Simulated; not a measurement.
Consider the substitution at a C–C bond: `C/C(F)=C(/C)F` + `[Cl][Al]([Cl])[SeH]` → `C[Se][Al]([Cl])[Cl]` + `C/C(F)=C\F`.

Program: an electronic-structure code. Geometries: PBE0-D4/def2-TZVP. ΔE: electronic, gas phase. CCSD(T)/CBS is the MP2 limit (def2-TZVPP, def2-QZVPP) plus CCSD(T) − MP2 in def2-TZVPP, frozen cores. Double bonds are as drawn, so ΔE can hold a change between cis and trans. Functionals use def2-TZVPP. HSE06 is defined as in plane-wave codes. For Se outer-core shells are correlated without core-valence functions, which leaves a few kJ/mol of doubt a bond. Scalar relativity is left out up to krypton. One conformer a species, not always the lowest.

(1) Is it downhill or uphill in electronic energy at CCSD(T)/CBS, and by how much? (An estimate is asked.)

(2) What do these levels give: PBE-D4, BLYP-D4, r2SCAN-D4, B97M-V, PBE0-D4, BHLYP-D4, BLYP, HSE06, LC-ωPBE, HF/def2-TZVPP, HF/def2-QZVPP, HF/CBS(def2)? (An estimate is asked.)

Largest T1 diagnostic among the species: 0.012.

Results:

(1) The program gave: Uphill: ΔE = +8.2 kcal/mol.

(2) The calculation gave: PBE-D4 8.0, BLYP-D4 7.0, r2SCAN-D4 9.1, B97M-V 9.6, PBE0-D4 8.6, BHLYP-D4 8.4, BLYP 7.5, HSE06 8.8, LC-ωPBE 9.8, HF/def2-TZVPP 8.8, HF/def2-QZVPP 8.8, HF/CBS(def2) 8.8 kcal/mol.

At CCSD(T), def2-SVP lies +3.8 kcal/mol from the extrapolated value and def2-TZVPP −0.1 kcal/mol. Leaving LDA and LC-ωPBE aside and taking each functional with its dispersion term where it has one, the values spread over 2.7 kcal/mol, from BLYP-D4 to B97M-V. LDA lies +3.0 kcal/mol from PBE without D4. From BLYP to BHLYP (50 % exact exchange), in def2-TZVPP and without D4, ΔE moves by +1.5 kcal/mol.

Wall-clock times of runs on species here (5 to 12 atoms): BLYP-D4/def2-TZVPP single point (4 runs), 1.8 to 2.6 s each; BHLYP-D4/def2-TZVPP single point (4 runs), 2.6 to 5.5 s each; B97M-V/def2-TZVPP single point (4 runs), 6.5 to 11 s each; PBE0-D4/def2-TZVP vibrational analysis (4 runs), 1.8 to 3.1 min each. They ran on 2 to 4 threads of Arm Neoverse V1 (where recorded). Some hosts were shared with other jobs. The program was a development build.
